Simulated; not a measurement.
Cm+, configuration [Rn] 5f7 7s2. Method: scalar-relativistic Kohn-Sham, LDA (Slater exchange, Perdew-Wang correlation), spin-polarised, spherical densities, point nucleus; open shells are filled with parallel spins first (spin-orbit coupling, left out, can overturn this in heavy ions); computed with a radial shooting solver on a logarithmic mesh with Libxc functionals.

X-ray form factor f0, the Fourier transform of the density (f0(0) = 95):

| sin(theta)/lambda (1/angstrom) | f0 (electrons) |
|---|---|
| 0.05 | 93.630 |
| 0.1 | 90.156 |
| 0.15 | 85.730 |
| 0.2 | 81.079 |
| 0.25 | 76.489 |
| 0.3 | 72.098 |
| 0.4 | 64.256 |
| 0.5 | 57.773 |
| 0.6 | 52.387 |
| 0.8 | 43.838 |
| 1 | 37.346 |
| 1.25 | 31.092 |
| 1.5 | 26.083 |
| 2 | 18.857 |

The calculation behind this needed 0.4 s of wall time on one thread (processor not recorded).
